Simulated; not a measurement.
Mt, 109 electrons, occupied as [Rn] 5f14 6d9 (a chosen configuration; the ground configuration is not known).

Calculated with a radial shooting solver on a logarithmic mesh with Libxc functionals: scalar-relativistic Kohn-Sham, r2SCAN, spin-unpolarised, spherical densities, finite nucleus; meta-GGA in the generalised Kohn-Sham scheme; Fermi nuclear charge, rms radius 6.02 fm (estimated from 0.836 A^(1/3) + 0.57 fm).

Energy parts (eV):
| part | energy |
|---|---|
| total | -1186271.79 |
| kinetic | 1534470.26 |
| electron-nucleus | -3130011.71 |
| Hartree | 426888.18 |
| exchange-correlation | -17618.52 |

Orbitals (lengths in bohr, moments of r in powers of bohr; <r^-3> diverges for s and p1/2; r(90%) holds 90 % of the orbital's charge):
orbital,occ.,eigenvalue (eV),r(90%),<r>,<r^-3>,<r^4>
1s,2,-178647.2,0.0196,0.01033,-,7.408e-08
2s,2,-35920.41,0.0685,0.04334,-,9.186e-06
2p,6,-27507.25,0.0709,0.04306,101900,0.00001058
3s,2,-9565.190,0.166,0.1128,-,0.0003253
3p,6,-7305.855,0.182,0.1216,26540,0.0004641
3d,10,-5848.328,0.173,0.1120,2419,0.0003724
4s,2,-2691.523,0.344,0.2409,-,0.006106
4p,6,-1958.144,0.386,0.2679,7618,0.009605
4d,10,-1400.582,0.407,0.2768,652.8,0.01173
4f,14,-871.7788,0.402,0.2640,152.5,0.01094
5s,2,-672.7258,0.675,0.4802,-,0.09208
5p,6,-432.7452,0.780,0.5516,2094,0.1639
5d,10,-232.3510,0.902,0.6252,157.4,0.2889
5f,14,-47.8356,1.18,0.7759,25.30,0.8795
6s,2,-110.7358,1.42,1.005,-,1.802
6p,6,-49.2340,1.82,1.269,377.9,4.872
6d,9,-4.3040,3.27,2.071,12.81,55.27
7s,0,-7.0927,4.11,2.772,-,124.7

The highest occupied level is 6d at -4.304 eV. The configuration is held as typed, so some empty levels lie below it. The electron density at the nucleus is 3.073e+07 e/bohr^3 (large components only).

The calculation behind this took 0.18 s on one thread (processor not recorded).
